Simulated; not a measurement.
Relative stability

The two ends of one reaction step of C₃H₁₈N₂Si₃, singlet (PBE0-D4/def2-TZVP).

A:

```
26
angstrom
Si 0.0401 0.0992 -0.1155
C -1.0760 -2.9029 2.6360
C -0.8663 0.9045 1.2974
C -1.0270 -1.0910 -1.0702
N 0.6403 1.3380 -1.2006
Si -0.3970 2.4263 -2.0527
Si 2.3523 1.4699 -1.4165
H -0.2741 -2.4218 2.0754
N 1.3753 -0.7701 0.5264
H -2.0410 -2.6093 2.2220
H -0.9717 -3.9859 2.5711
H -1.0255 -2.5976 3.6813
H -1.2908 0.1560 1.9704
H -0.1909 1.5415 1.8755
H -1.6807 1.5355 0.9326
H -1.8526 -0.5707 -1.5624
H -1.4495 -1.8545 -0.4130
H -0.4446 -1.5928 -1.8480
H -1.8057 2.1046 -1.6941
H -0.2482 2.2993 -3.5283
H -0.1348 3.8462 -1.6913
H 2.5767 2.5909 -2.3737
H 3.0728 1.7918 -0.1551
H 2.9597 0.2423 -1.9976
H 1.8393 -1.5087 0.0260
H 1.9199 -0.4410 1.3049
```

B:

```xyz
26
angstrom
Si -0.7827 0.1032 0.6310
C 0.0107 -0.9600 1.9437
C -1.7460 1.4999 1.4151
C -1.9013 -0.9441 -0.4344
N 0.4891 0.7963 -0.3866
Si 0.1018 1.2394 -2.0152
Si 2.0014 1.2174 0.3441
H 2.2973 -2.7435 -0.8274
N 1.3685 -2.4714 -1.1245
H -0.7659 -1.3695 2.5963
H 0.5411 -1.7981 1.4851
H 0.7074 -0.4046 2.5769
H -2.5442 1.1146 2.0558
H -1.0957 2.1277 2.0300
H -2.2047 2.1358 0.6533
H -2.7093 -1.3521 0.1799
H -1.3448 -1.7831 -0.8593
H -2.3649 -0.3794 -1.2475
H -1.2251 1.9113 -2.0789
H 0.0410 0.0511 -2.9116
H 1.1402 2.1643 -2.5367
H 2.7417 2.1441 -0.5496
H 1.7872 1.8775 1.6611
H 2.8531 0.0185 0.5822
H 1.2767 -2.7365 -2.0974
H 1.3273 -1.4592 -1.0857
```

Basis: def2-TZVPP; cores frozen in the correlated methods. B3LYP uses VWN-RPA correlation.

Question: Which structure is lower at CCSD(T), and by how much? (Judge from chemistry; the value comes from the calculation.)

Answer: Computed: A, by 60.6 kJ/mol (electronic energy, against the other). By their contacts, A is a complex of C₂H₁₄N₂Si₃ (C[Si](C)(N)N([SiH3])[SiH3]) + CH₄ and B is a complex of C₃H₁₅NSi₃ (C[Si](C)(C)N([SiH3])[SiH3]) + NH₃.

All methods give the same order:

```csv
method,E(B) − E(A) (kJ/mol)
SPW92,54.2
PBE-D4,55.3
BLYP-D4,61.4
r2SCAN-D4,62.1
B97M-V,63.7
PBE0-D4,58.3
B3LYP-D4,63.7
r2SCAN0-D4,63.3
BHLYP-D4,67.6
CAM-B3LYP-D4,66.1
wB97X-V,60.8
wB97M-V,60.3
B2PLYP,68.5
PBE-QIDH,63.3
RPA on PBE,58.8
HF,83.9
MP2,61.0
CCSD,63.6
CCSD(T),60.6
```

No T1 diagnostic of these runs exceeds 0.011.

For scale, one of the runs: CCSD(T)/def2-TZVPP, 533 basis functions, launched by `dft run in.yaml --threads 4 --pin off --events-out ev --progress --plain --max-ram 66560MiB --backend cuda --devices 0, --max-vram 37GiB`. The run took 69 s on 4 CPU threads of an AMD EPYC 7R13 and a share of one NVIDIA H100 (shared host), with 2.8 GiB of host memory at its peak.
